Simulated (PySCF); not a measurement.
C2H8GeO, SMILES [CH3][GeH]([OH])[CH3]. Atoms are numbered in the order given.

```xyz
12

Ge     0.2754     0.0387     0.0000
C     -0.3349    -0.8855     1.6054
C     -0.3349    -0.8855    -1.6054
O     -0.3232     1.7269     0.0000
H      1.8039     0.2168     0.0000
H     -1.4313    -0.9819     1.6081
H     -0.0302    -0.3337     2.5063
H      0.0976    -1.8967     1.6519
H     -0.0302    -0.3337    -2.5063
H     -1.4313    -0.9819    -1.6081
H      0.0976    -1.8967    -1.6519
H     -1.2841     1.7808     0.0000
```
Charge 0, spin multiplicity 1.

Coordinates come from a PBE0-D3(BJ)/def2-SVP optimisation. The structure was generated by enumeration, and PubChem lists no compound with its InChIKey, so it may never have been made. Other conformers were not sampled.

Two levels are set side by side: PBE/pcSseg-1 (PySCF) and B3LYP/pcSseg-1 (PySCF). GIAO shifts against GeH4 (⁷³Ge), H2O (¹⁷O), TMS (¹H), TMS (¹³C) at the same level; non-relativistic, no solvent, atoms listed together averaged. Differences are taken from unrounded values.

```json
[
 {"quantity": "δ(⁷³Ge) of Ge1 (ppm)", "PBE": "418.2"},
 {"quantity": "δ(¹³C) of C2, C3 (ppm)", "PBE": "5.0"},
 {"quantity": "δ(¹⁷O) of O4 (ppm)", "PBE": "34.3"},
 {"quantity": "δ(¹H) of H5 (ppm)", "PBE": "5.46"},
 {"quantity": "δ(¹H) of H12 (ppm)", "PBE": "-0.27"}
]
```

Task: These are the PBE values. What does B3LYP give? (The exact figures need the calculation; the answer reports its results.)

Result: 
```
quantity                B3LYP  PBE minus B3LYP
----------------------  -----  ---------------
δ(⁷³Ge) of Ge1 (ppm)    395.8             22.4
δ(¹³C) of C2, C3 (ppm)    4.5              0.5
δ(¹⁷O) of O4 (ppm)       25.8              8.5
δ(¹H) of H5 (ppm)        5.26             0.20
δ(¹H) of H12 (ppm)      -0.19            -0.08
```

Rough cost on one machine, each run with all the roots and properties that it gave: B3LYP against PBE within a factor of 2.
